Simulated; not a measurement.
`C[SiH]1[SiH2]CS1` → `S[SiH]1C[SiH2]C1`  (isomerisation)

Gas-phase electronic energies from the program, PBE0-D4/def2-TZVP geometries. CCSD(T)/CBS is the MP2 limit (def2-TZVPP, def2-QZVPP) plus CCSD(T) − MP2 in def2-TZVPP, frozen cores. Each species was taken in one conformer, which may not be the lowest.

```csv
level,ΔE (kcal/mol)
MP2/def2-TZVPP,-11.9
CCSD/CBS(def2),-10.9
```

Q: What does CCSD(T)/CBS give? (Best estimate.)

A: Computed: -10.4 kcal/mol. The listed levels differ from it by -1.5, -0.5 kcal/mol.

Largest T1 diagnostic among the species: 0.012.

From PBE to PBE0 (25 % exact exchange), in def2-TZVPP and without D4, ΔE moves by −1.3 kcal/mol.

CCSD(T)/CBS has its own doubt, a few kJ/mol and more with outer-core shells, so smaller differences from it don't rank the levels.

Wall times of runs on species here: CCSD(T)/def2-TZVPP single point (2 runs), 3.4 to 3.5 min each. They ran on 4 threads of Arm Neoverse V2 or Intel Xeon 6975P-C. Shared hosts; development build.
